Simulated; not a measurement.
Question: Fm+, configuration [Rn] 5f12 7s1. All-electron calculation, scalar-relativistic Kohn-Sham, PBE, spin-polarised, spherical densities, point nucleus; open shells are filled with parallel spins first (spin-orbit coupling, left out, can overturn this in heavy ions). Program: a radial shooting solver on a logarithmic mesh with Libxc functionals. Some entries of the table are withheld. Estimate them.

orbital,occ.,eigenvalue (eV),<r> (bohr),r(max) (bohr)
1s up,1,-143000.7,0.01196,0.006887
1s down,1,-143000.7,0.01196,0.006887
2s up,1,-27635.50,0.05020,0.04214
2s down,1,-27635.49,0.05020,0.04214
2p up,3,-22150.37,0.04811,0.03708
2p down,3,-22150.36,0.04811,0.03708
3s up,1,-7161.451,0.1299,0.1201
3s down,1,-7161.171,0.1299,0.1201
3p up,3,-5669.728,0.1364,0.1253
3p down,3,-5669.428,0.1364,0.1253
3d up,5,-4552.770,0.1247,0.1029
3d down,5,-4552.532,0.1247,0.1029
4s up,1,-1913.846,0.2790,0.2665
4s down,1,-1913.664,0.2790,0.2665
4p up,3,-1429.104,0.3047,0.2895
4p down,3,-1428.954,0.3047,0.2895
4d up,5,-1003.540,0.3149,0.2919
4d down,5,-1003.370,0.3149,0.2919
4f up,7,-573.1876,0.3047,0.2496
4f down,7,-572.9179,0.3047,0.2497
5s up,1,-444.3802,0.5662,0.5424
5s down,1,-443.5549,0.5659,0.5422
5p up,3,-289.3497,0.6436,0.6085
5p down,3,-288.2964,0.6431,0.6082
5d up,5,-143.8329,0.7436,0.6783
5d down,5,-142.6143,0.7431,0.6778
6s up,1,-67.4122,1.249,1.138
6s down,1,-66.3246,1.252,1.139
6p up,3,-32.1253,1.604,1.395
6p down,3,-31.2517,1.607,1.398
5f up,7,-12.3232,1.114,(1)
5f down,5,-11.1237,1.121,(2)
7s up,1,-9.9373,(3),(4)
7s down,0,-9.0009,(5),(6)

Answer: 
(1) 5f up r(max) (bohr): 0.8250
(2) 5f down r(max) (bohr): 0.8246
(3) 7s up <r> (bohr): 3.467
(4) 7s up r(max) (bohr): 3.008
(5) 7s down <r> (bohr): 3.445
(6) 7s down r(max) (bohr): 3.013

Cost: the calculation behind this took 0.53 s on one thread (processor not recorded).
